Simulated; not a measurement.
Reactions of `[SiH3]CS`.

Calculated with an electronic-structure code (gas phase, PBE0-D4/def2-TZVP geometries, no zero-point term in ΔE). CCSD(T)/CBS adds triple-zeta CCSD(T) − MP2 to the extrapolated MP2 energy (def2 sets, frozen cores). This one scheme is used for every species, atoms too. Functionals use def2-TZVPP. B3LYP here is the variant with VWN-RPA as its local correlation; programs differ in this. No spin–orbit coupling; open shells (•) take unrestricted orbitals. Spin–orbit coupling would lower the free atoms: a little for C, S, Si. Elements past krypton have def2 core potentials. For Sn outer-core shells are correlated without core-valence functions, so the limit isn't a true one: a few kJ/mol of doubt a bond, and 10 to 20 or more in all where bonds break to atoms. Each species was taken in one conformer, which may not be the lowest.

| reaction | CCSD(T)/CBS(def2) (eV) |
| --- | --- |
| `[SiH3]CS` → `CS[SiH3]` | -0.62 |
| `[SiH3]CS` + `C=CSBO` → `OBS[SiH3]` + `C=CCS` | ? |
| `[SiH3]CS` → C• + 6 H• + S• + Si• | 29.69 |
| `[SiH3]CS` + H₂O → `OCS` + SiH₄ | 0.92 |
| `[SiH3]CS` + `C=C[SiH](F)OC` → `CO[SiH](F)[SiH3]` + `C=CCS` | 0.45 |
| `[SiH3]CS` + `O=CO` → `O=COCS` + SiH₄ | 0.78 |
| `[SiH3]CS` + `[OH][SnH3]` → `[SiH3][O][SnH3]` + CH₃SH | -1.15 |
| `[SiH3]CS` + `FCCl` → `FC([SiH3])Cl` + CH₃SH | 0.17 |
| `[SiH3]CS` + `OB(Cl)CF` → `FCB(Cl)O[SiH3]` + CH₃SH | ? |
| `[SiH3]CS` + `NC(F)S` → `F[SiH2]CS` + `NCS` | ? |

(1) Fill in the missing values. (Estimate.)

Largest T1 diagnostic: 0.016, for `O=CO`.

Results:

(1) The program gave: `[SiH3]CS` + `C=CSBO` → `OBS[SiH3]` + `C=CCS`: -0.73 eV; `[SiH3]CS` + `OB(Cl)CF` → `FCB(Cl)O[SiH3]` + CH₃SH: -1.08 eV; `[SiH3]CS` + `NC(F)S` → `F[SiH2]CS` + `NCS`: -1.96 eV.

Wall times of runs on species here (3 to 13 atoms): PBE0-D4/def2-TZVPP single point (22 runs), 0.2 to 8.5 s each on 2 to 4 threads, plus one NVIDIA H100 GPU for one of the runs; PBE0-D4/def2-TZVP vibrational analysis (19 runs), 0.8 s to 3 min each on 2 to 4 threads. They ran on various AMD EPYC, Arm Neoverse and Intel Xeon processors (where recorded). Some hosts and some GPUs were shared, so the times are rough. The program was a development build.
